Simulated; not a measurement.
## Ligand exchange: how K changes with temperature for HBr + CHF3O ⇌ H2O + CBrF3

Gas-phase species: HBr, singlet; CHF3O `OC(F)(F)F`, singlet; H2O (water) `O`, singlet; CBrF3 (bromofluoroform) `FC(F)(F)Br`, singlet. The partners trade Br for OH: H–Br and C–OH bonds give way to H–OH and C–Br.

The electronic reaction energy at CCSD(T)/def2-TZVPP is +58.1 kJ/mol. Shapes: PBE0-D4/def2-TZVP. Programs: an electronic-structure code. Enthalpy and entropy come from rigid-rotor, harmonic-oscillator sums on unscaled PBE0-D4/def2-TZVP wavenumbers, ideal gases at 1 bar. Symmetry numbers: HBr 1, CHF3O 1, H2O 2, CBrF3 3. R = 8.3145 J/(mol K).

| T (K) | ΔH (kJ/mol) | ΔS (J/(mol K)) |
| --- | --- | --- |
| 700 | +61.7 | -2.1 |
| 1000 | +60.4 | -3.6 |
| 1300 | ? | ? |

Problem. Work out ln K at 700 and 1000 K, and from these estimate it at 1300 K.

Solution. 
1. 700 K: ΔG = +61.7 − 700 × (-2.1)/1000 = +63.2 kJ/mol; ln K = −ΔG/RT = -10.86.
2. 1000 K: ΔG = +60.4 − 1000 × (-3.6)/1000 = +64.0 kJ/mol; ln K = −ΔG/RT = -7.70.
3. Slope against 1000/T: (-7.70 − (-10.86))/(1.0000 − 1.4286) = -7.37, that is −ΔH/R with ΔH near +61 kJ/mol.
4. 1300 K: ln K = -10.86 + (-7.37) × (0.7692 − 1.4286) = -6.00.

The full sums give ΔH = +58.7 kJ/mol, ΔS = -5.1 J/(mol K), ΔG = +65.3 kJ/mol and ln K = -6.04 at 1300 K, so the line is off by +0.04 in ln K; without rounding the miss is +0.04, from the change of ΔH with temperature. The reactants are favoured over this whole range. An error of 10 kJ/mol in the energy moves ln K by 0.9 at 1300 K. Soft modes are treated as harmonic, which can err either way at these temperatures; the lowest are those of CHF3O (232 cm⁻¹). Other reactions of these species are left aside. Relativity is left out for Br. Outer-core shells of Br are correlated, in sets that cover them unevenly.

Wall-clock times with 2 to 6 atoms in the input: CCSD(T)/def2-TZVPP single point (4 runs), 0.3 to 26 s each; PBE0-D4/def2-TZVP vibrational analysis (4 runs), 0.8 to 60 s each. They ran on 2 to 4 threads of AMD EPYC 7R13 or Arm Neoverse V2 (where recorded). The times give a sense of scale, and aren't a controlled comparison. Some hosts were shared, so the times are rough. The program was a development build.
